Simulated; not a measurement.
Results of a calculation; reference values are marked as such.
All-electron atom: Fm LXXVII in [Ar] 3d6 (the NIST ground configuration).

Level of theory: non-relativistic Kohn-Sham, LB94 model potential, spin-polarised, spherical densities, point nucleus; open shells are filled with parallel spins first (spin-orbit coupling, left out, can overturn this in heavy ions); relativity is left out, which matters for an element this heavy (a radial shooting solver on a logarithmic mesh with Libxc functionals).

Energy parts (hartree):
part                   energy
kinetic            25022.0328
electron-nucleus  -52667.0080
Hartree             2906.0102
(The LB94 potential has no energy functional, so no total or exchange-correlation energy is given.)

Orbitals (lengths in bohr, moments of r in powers of bohr; r(90%) holds 90 % of the orbital's charge):
orbital	occ.	eigenvalue (hartree)	<1/r>	r(90%)
1s up	1	-4615.227	99.49	0.0268
1s down	1	-4615.270	99.49	0.0268
2s up	1	-987.2503	23.80	0.0957
2s down	1	-987.0234	23.82	0.0957
2p up	3	-966.0218	23.84	0.0849
2p down	3	-965.9595	23.85	0.0848
3s up	1	-392.1383	9.847	0.216
3s down	1	-391.0909	9.827	0.217
3p up	3	-382.6340	9.818	0.208
3p down	3	-381.5011	9.802	0.208
3d up	5	-366.1819	9.744	0.184
3d down	1	-365.0456	9.747	0.184

The highest occupied level is 3d down at -9933.4 eV. Summed over all electrons, <r^2> = 0.3193 bohr^2, which gives a Langevin (diamagnetic) susceptibility term of -0.253 x 10^-6 cm^3/mol. The electron density at the nucleus is 7.204e+05 e/bohr^3. The spin density at the nucleus is -3.44 e/bohr^3 (1s 5.06, 2s -51.09, 3s 42.59). The density falls to 0.001 e/bohr^3 at r = 0.47 bohr.

The calculation behind this took 0.1 s of wall time on one thread (processor not recorded).
